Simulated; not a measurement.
Kinetic energies: the exact non-interacting value of the Kohn-Sham orbitals and orbital-free approximations, in hartree. Species: Br2+ [Ar] 3d10 4s2 4p3; Eu [Xe] 4f7 6s2; Tc+ [Kr] 4d5 5s1; Mo+ [Kr] 4d5; Mn2+ [Ar] 3d5. All-electron calculation, non-relativistic Kohn-Sham, exchange-only B88, spin-polarised, spherical densities, point nucleus. Program: a radial shooting solver on a logarithmic mesh with Libxc functionals. Every spin shell is full or empty, so the densities are truly spherical. Functionals are evaluated on that one density, not self-consistently.

functional         Br2+       Eu      Tc+      Mo+     Mn2+
exact           2571.38  10423.9  4204.63  3975.36  1149.16
Thomas-Fermi     2418.4   9901.0   3972.1   3753.7   1073.0
von Weizsacker   1204.5   4012.3   1837.6   1750.7   606.28
TF + vW          3622.9    13913   5809.7   5504.4   1679.3
TF + vW/9        2552.2    10347   4176.3   3948.3   1140.4
TF + vW/5        2659.3    10703   4339.6   4103.9   1194.3
LC94             2571.8    10423   4208.0   3978.3   1149.0
APBEK            2573.8    10427   4210.6   3980.9   1150.1
revAPBEK         2579.4    10443   4218.8   3988.7   1153.3
Perdew 92        2552.5    10348   4176.7   3948.6   1140.5
Thakkar          2558.7    10348   4183.4   3955.3   1144.7
Pearson          2543.0    10327   4164.4   3936.8   1133.8
PG1              3019.5    11848   4879.1   4618.8   1382.7
DePristo-Kress   2568.9    10403   4202.1   3972.9   1148.2
Ernzerhof        2561.2    10372   4189.2   3960.6   1145.6

Cost: 5 timed runs behind this took 0.15 to 0.26 s of wall time each (median 0.18 s), on one thread of Arm Neoverse V2. The hosts were shared, so the times are rough.
